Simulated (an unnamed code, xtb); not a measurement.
One start relaxed at several levels (xtb for GFN2-xTB, else the unnamed code in def2-TZVP; the unnamed code runs restricted): Cl2H4O2Si2 (intended: SMILES O[Si@H](Cl)O[SiH2]Cl), torsions set: Cl3-Si2-O4-Si5 = -60 deg, Si2-O4-Si5-Cl6 = 120 deg, H7-O1-Si2-Cl3 = 180 deg.

```xyz
10

O      1.0285     1.5600     0.8096
Si     0.9011     0.6713    -0.6556
Cl    -0.5227     1.5566    -1.9191
O      0.5228    -0.9818    -0.3329
Si    -1.0238    -1.0366     0.4302
Cl    -2.3462    -2.1689    -0.7349
H      1.7132     1.0763     1.3364
H      2.2010     0.7192    -1.3411
H     -0.8788    -1.6957     1.7364
H     -1.5951     0.2996     0.6711
```
Charge 0, spin multiplicity 1.

Bonds are judged by distance (1.2 times the sum of covalent radii, 1.32 for bridging hydrogen, 1.5 where pieces are held stiffly; atoms across a flat four-ring of two O, N, S or halogen bridges, and doubly bridged s-block atoms, are not joined).

```
level                                                    first stationary point  lowering from it (kcal/mol)  final structure  point group  Cl–Si bonds (Å)  O–Si bonds (Å)  O–H bonds (Å)  lowest mode (cm⁻¹)  rough cost (core-s, shared machine)
--------  ---------------------------------------------------------------------  ---------------------------  ---------------  -----------  ---------------  --------------  -------------  ------------------  -----------------------------------
GFN2-xTB  very flat minimum (lowest mode 13 cm⁻¹; its symmetry is not resolved)                          0.0       same bonds           C1   1.984 to 1.999  1.615 to 1.623          0.953                  13                                    -
PBE       very flat minimum (lowest mode 14 cm⁻¹; its symmetry is not resolved)                          0.0       same bonds           C1   2.052 to 2.065  1.643 to 1.645          0.970                  14                                  900
PBE0      very flat minimum (lowest mode 14 cm⁻¹; its symmetry is not resolved)                          0.0       same bonds           C1              ___             ___            ___                  14                                 1000
```

Estimate the withheld PBE0 entries.


- PBE0, Cl–Si bonds (Å): 2.036 to 2.049
- PBE0, O–Si bonds (Å): 1.625 to 1.627
- PBE0, O–H bonds (Å): 0.959

GFN2-xTB: Another start of this set ends 0.21 kcal/mol lower at this level (same bonds; that end against this one: another conformation, O–Si–O–Si torsions 27° against 171°; C1).
PBE: Another start of this set ends 1.82 kcal/mol lower at this level (same bonds; that end against this one: another conformation, O–Si–O–Si torsions 72° against 151°; C1).
PBE0: Another start of this set ends 1.70 kcal/mol lower at this level (same bonds; that end against this one: another conformation, O–Si–O–Si torsions 70° against 150°; C1).
